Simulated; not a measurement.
`C=[C]([AlH2])SC` + H₂ → `C=CSC` + `[AlH3]` at 400 K and 1 bar (hydrogenolysis of a C–Al bond).

Isolated molecules relaxed with PBE0-D4/def2-TZVP; ΔE leaves out vibrations. CBS: MP2 limit from def2 TZ/QZ plus the TZ coupled-cluster correction, frozen cores. This one scheme is used for every species. One conformer a species, not always the lowest.

| species | CCSD(T)/CBS energy (Eh) | H − E (kJ/mol) | S (J/(mol·K)) |
| --- | --- | --- | --- |
| `C=[C]([AlH2])SC` | -758.12003 | 258.2 | 409.5 |
| H₂ | -1.17544 | 38.0 | 139.0 |
| `C=CSC` | -515.51530 | 239.0 | 341.0 |
| `[AlH3]` | -243.78045 | 63.6 | 220.9 |

H − E and S are ideal-gas, rigid-rotor, harmonic terms from PBE0-D4/def2-TZVP, for one conformer and one mirror image of each species. For small species the MP2-based limit differs from directly extrapolated CCSD(T) by up to some mEh (0.8 for H₂); such offsets cancel only in part. 1 Eh = 2625.50 kJ/mol, R = 8.31446 J/(mol·K).

**Question.** By hand: ΔE, ΔH, ΔS and ΔG.

**Answer.** ΔE = (-515.51530) + (-243.78045) − (-758.12003) − (-1.17544) = -0.00028 Eh = -0.7 kJ/mol. Δ(H − E) = 239.0 + 63.6 − 258.2 − 38.0 = 6.4, so ΔH = 5.7 kJ/mol. ΔS = 341.0 + 220.9 − 409.5 − 139.0 = 13.4 J/(mol·K). ΔG = 5.7 − 400 × (13.4)/1000 = 0.3 kJ/mol.

**Question.** By hand: the equilibrium constant, and the temperature at which ΔG would vanish if ΔH and ΔS stayed fixed.

**Answer.** log₁₀ K = −ΔG/(RT ln 10) = 0.0. ΔG = 0 at ΔH/ΔS = 425 K, though so small a ΔH makes that figure unsure.

TΔS isn't small against ΔH here. The sign of ΔG lies within the doubt. A doubt of 5 kJ/mol in ΔE shifts log₁₀ K by 0.7 here. Other conformers and mirror images would add mixing entropy, several J/(mol·K) or more a flexible species. Modes under 60 cm⁻¹, often nearly free rotors, make the harmonic entropy too high. These are equilibria of isolated gas molecules and say nothing of rates. Largest T1 diagnostic: 0.012 (customary marks: 0.02 for closed shells, 0.045 for open ones).

Wall-clock times of runs on species here (2 to 12 atoms): PBE0-D4/def2-TZVP relaxation (4 runs), 0.15 to 62 s each; PBE0-D4/def2-TZVP vibrational analysis (4 runs), 0.15 s to 3.4 min each. They ran on 2 to 4 threads of Arm Neoverse V1 (where recorded). Some hosts were shared, so the times are rough. The program was a development build.
